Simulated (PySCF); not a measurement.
Intended: SZn, singlet, at a GFN2-xTB geometry (such geometries of metal compounds can be far from the true shape), MN15/aug-cc-pVDZ run with PySCF.

Here is a job for PySCF.
```python
from pyscf import gto, scf, dft

mol = gto.Mole()
mol.atom = '''
    Zn   -0.00000000   -0.00000000   -0.71518296
    S     0.00000000    0.00000000    1.34096805
'''
mol.basis = 'aug-cc-pvdz'
mol.verbose = 5
mol.build()

mf = dft.RKS(mol)
mf.xc = 'mn15'
mf.max_cycle = 2
mf.kernel()
mf.analyze()
```

The log (banner, timings and long lists left out):

```
0 Zn 4f-1        0.00000
0 Zn 4f+0       -0.72597
0 Zn 4f+1       -0.00000
0 Zn 4f+2        0.00000
0 Zn 4f+3        0.00000
0 Zn 5f-3       -0.00000
0 Zn 5f-2       -0.00000
0 Zn 5f-1       -0.00000
0 Zn 5f+0        0.66021
0 Zn 5f+1        0.00000
0 Zn 5f+2       -0.00000
0 Zn 5f+3       -0.00000
1 S 1s          -0.00007
1 S 2s           0.00084
1 S 3s           0.00036
1 S 4s          -0.01492
1 S 5s           0.01321
1 S 2px         -0.00000
1 S 2py          0.00000
1 S 2pz         -0.00034
1 S 3px          0.00000
1 S 3py         -0.00000
1 S 3pz         -0.00124
1 S 4px         -0.00000
1 S 4py         -0.00000
1 S 4pz         -0.01929
1 S 5px         -0.00000
1 S 5py         -0.00000
1 S 5pz          0.00842
1 S 3dxy         0.00000
1 S 3dyz        -0.00000
1 S 3dz^2       -0.05442
1 S 3dxz         0.00000
1 S 3dx2-y2      0.00000
1 S 4dxy         0.00000
1 S 4dyz        -0.00000
1 S 4dz^2        0.02363
1 S 4dxz         0.00000
1 S 4dx2-y2      0.00000
 ** Mulliken pop on meta-lowdin orthogonal AOs  **
 ** Mulliken pop  **
 ** Mulliken atomic charges  **
charge of    0Zn =     -0.93999
charge of    1S =      0.93999
Dipole moment(X, Y, Z, Debye):  0.00000, -0.00000, 22.47968
```

### Question
Why isn't this the intended calculation, and what should change?

### Answer
max_cycle is too small for the SCF. The run doesn't converge: `SCF not converged.`. Mend: leave the default of 50.
```diff
 mf.xc = 'mn15'
-mf.max_cycle = 2
 mf.kernel()
```
The mended run converges to -2177.75552 Eh.
